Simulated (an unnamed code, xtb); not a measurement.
One start, two levels: ClH6Si3 (charge +1), drawn as [SiH2+][Si@@H]([SiH3])Cl.

```xyz
10

Si    -0.4118     1.6754    -1.1001
Si    -0.3120    -1.1135     1.2353
Cl     1.1248    -1.3820    -1.9792
Si     0.7992    -0.0601    -0.3890
H     -1.7537     1.4520    -1.6580
H      0.1303     3.0387    -1.0034
H     -0.5432    -0.1829     2.3499
H     -1.6029    -1.5853     0.7127
H      0.4794    -2.2605     1.7042
H      2.0900     0.4181     0.1277
```
Charge +1, spin multiplicity 1.

With GFN2-xTB (xtb) the first stationary point (minimum) lies 12.3 kcal/mol below the start; the intended bonds are there; point group C1.

Task: What does PBE0-D3(BJ)/def2-TZVP, restricted in the unnamed code give from the same start?

Result: A different structure: the first stationary point (minimum) lies 25.8 kcal/mol below the start; it rearranges (formed Si1–Cl3), SMILES [SiH3][Si@@H]1[SiH2][Cl+]1; point group C1.
Bonds (Å): Si1–Cl3 2.209, Si1–Si4 2.275, Si1–H5 1.473, Si1–H6 1.473, Si2–Si4 2.353, Si2–H7 1.480, Si2–H8 1.479, Si2–H9 1.479, Cl3–Si4 2.268, Si4–H10 1.480; angles (°): Cl3–Si1–Si4 60.7, Cl3–Si1–H5 106.5, Cl3–Si1–H6 106.8, Si4–Si1–H5 120.7, Si4–Si1–H6 121.4, H5–Si1–H6 117.7, Si4–Si2–H7 104.2, Si4–Si2–H8 104.8, Si4–Si2–H9 105.6, H7–Si2–H8 113.5, H7–Si2–H9 113.7, H8–Si2–H9 113.8, Si1–Cl3–Si4 61.1, Si1–Si4–Si2 124.1 (the first ones only). PBE0-D3(BJ): Another start of this set ends 11.0 kcal/mol lower at this level ([SiH2]1[SiH2][Cl+][SiH2]1; C2v). Bonds are judged by distance (1.2 times the sum of covalent radii, 1.32 for bridging hydrogen, 1.5 where pieces are held stiffly; atoms across a flat four-ring of two O, N, S or halogen bridges, and doubly bridged s-block atoms, are not joined).
